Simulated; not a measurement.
Results of a calculation; reference values are marked as such.
All-electron atom: Ra III in [Hg] 6p5 5f1 (not the ground configuration). Code: a radial shooting solver on a logarithmic mesh with Libxc functionals. Model: scalar-relativistic Kohn-Sham, XLYP, spin-polarised, spherical densities, point nucleus; open shells are filled with parallel spins first (spin-orbit coupling, left out, can overturn this in heavy ions).

Normalised radial functions P(r) = r R(r), r in bohr:

```
   r/bohr * 5d up, o 5d down, + 5f up (the largest magnitude, 1.15, reaches the edge; | marks zero, & curves that meet)
0.0005722                             &
0.0006661                             &
0.0007817                             &
  0.00091                             &
 0.001059                             &
 0.001233                             &
 0.001447                             &
 0.001685                             &
 0.001961                             &
 0.002302                             &
  0.00268                             &
 0.003119                             &
 0.003632                             &
 0.004262                             &
 0.004961                             &
 0.005776                             &
 0.006778                             &
 0.007891                             &
 0.009186                             &
  0.01069                             &
  0.01255                             &
  0.01461                             &
  0.01701                             +&
  0.01996                             +&
  0.02324                             +&
  0.02705                             + &
  0.03149                             +  &
  0.03695                             +   &
  0.04302                             +    &
  0.05008                             +     &
  0.05877                             |+      &
  0.06842                             |+       &
  0.07965                             |+        &
  0.09273                             | +       &
   0.1088                             | +      &
   0.1267                             |  +   &
   0.1475                             |   &
   0.1731                            &|    +
   0.2015                      &      |     +
   0.2346                 &           |     +
   0.2731               &             |     +
   0.3204               &             |     +
    0.373                   &         |   +
   0.4343                          &  | +
   0.5096                            +|     &
   0.5933                         +   |              &
   0.6907                      +      |                      &
   0.8041                   +         |                          &
   0.9436                +            |                          &
    1.098               +             |                       &
    1.279              +              |                  &
    1.501              +              |            &
    1.747              +              |        &
    2.034               +             |    &
    2.368                +            | &
    2.779                  +          |&
    3.235                   +         &
    3.766                     +       &
    4.419                       +     &
    5.144                         +   &
    5.989                          +  &
    6.972                           + &
    8.182                            +&
    9.525                             &
```

5d up: eigenvalue -81.785 eV, 2 radial nodes at r = 0.166, 0.461 bohr, <r> = 0.998 bohr, 90 % of the charge inside 1.46 bohr. 5d down: eigenvalue -81.389 eV, 2 radial nodes at r = 0.166, 0.461 bohr, <r> = 0.995 bohr, 90 % of the charge inside 1.46 bohr. 5f up: eigenvalue -8.928 eV, 1 radial node at r = 0.489 bohr, <r> = 2.34 bohr, 90 % of the charge inside 4.04 bohr.

Time and hardware: the run behind this took 0.37 s of wall time on one thread (processor not recorded).
